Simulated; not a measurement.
Values are calculated unless marked as measured or tabulated.
Problem. Species: Ra38+. Configuration: [Kr] 4d10 4f4. Level of theory: scalar-relativistic Kohn-Sham, LDA (Slater exchange, VWN5 correlation), spin-polarised, spherical densities, finite nucleus; open shells are filled with parallel spins first (spin-orbit coupling, left out, can overturn this in heavy ions); Fermi nuclear charge, rms radius 5.7211 fm (a radial shooting solver on a logarithmic mesh with Libxc functionals). Some entries of the table are withheld. Estimate them.

| orbital | occ. | eigenvalue (hartree) | r(max) (bohr) |
|---|---|---|---|
| 1s down | 1 | -3878.731 | 0.008793 |
| 1s up | 1 | -3878.731 | 0.008793 |
| 2s up | 1 | -758.0038 | 0.05170 |
| 2s down | 1 | -757.9899 | 0.05170 |
| 2p up | 3 | -647.9654 | 0.04365 |
| 2p down | 3 | -647.9536 | 0.04365 |
| 3s up | 1 | -229.0417 | 0.1458 |
| 3s down | 1 | -228.8131 | 0.1458 |
| 3p up | 3 | -198.0400 | 0.1474 |
| 3p down | 3 | -197.8040 | 0.1473 |
| 3d up | 5 | -169.3776 | 0.1201 |
| 3d down | 5 | -169.1917 | 0.1201 |
| 4s up | 1 | (1) | 0.3181 |
| 4s down | 1 | (2) | 0.3182 |
| 4p up | 3 | -82.11923 | 0.3347 |
| 4p down | 3 | -81.82836 | 0.3348 |
| 4d up | 5 | -70.97794 | 0.3325 |
| 4d down | 5 | -70.68960 | 0.3328 |
| 4f up | 4 | (3) | 0.2793 |
| 4f down | 0 | (4) | 0.2797 |

Solution. 
(1) 4s up eigenvalue (hartree): -92.93794
(2) 4s down eigenvalue (hartree): -92.62749
(3) 4f up eigenvalue (hartree): -59.81886
(4) 4f down eigenvalue (hartree): -59.48411

The run behind this took 0.2 s of wall time on one thread (processor not recorded).
